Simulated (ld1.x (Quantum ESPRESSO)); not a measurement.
## Pseudopotential generation for Te (Z = 52): PAW, PBE, fully relativistic.

Te (Z = 52), PAW, made with ld1.x (Quantum ESPRESSO) 7.5 (PBE, fully relativistic). Core [Kr] 4d10, reference 5s1 5p5. Waves: 5s (bound): rcut 1.35, rcutus 1.55 bohr; 5s channel at 1.4 Ry: rcut 1.35, rcutus 1.55 bohr; 5p (bound): rcut 1.75, rcutus 2.25 bohr; 5p channel at 0.9 Ry: rcut 1.75, rcutus 2.25 bohr. Local part: all-electron potential smoothed inside 1.85 bohr (lloc = -2). Core correction: Bessel-smoothed model core inside 1.35 bohr. Augmentation charge: PSQ, radius 1.05 bohr.

Open shells are filled in proportion to 2j + 1 (rel_dist='average').

All-electron outer shells of the reference configuration (PBE, scalar-relativistic, ld1.x):

```
shell  level (eV)  outermost node (bohr)  outermost maximum (bohr)
   4p     -115.81                   0.38                      0.74
   4d      -43.00                   0.36                      0.81
   5s      -15.86                   0.91                      1.77
   5p       -6.50                   1.00                      2.14
```

Problem. Does this generation succeed?

Solution. No. ld1.x (Quantum ESPRESSO) 7.5 stopped with "new_paw_hamiltonian: negative rho": the pseudo-density turned negative during the self-consistent test, most likely because a state had been found with a wrong node count and its wave set to zero before. Before that it printed "Warning: n=1, l=0 expected 0 nodes, found 1".

Cost: the run behind this lasted 0.41 s of wall time on one thread (processor not recorded).
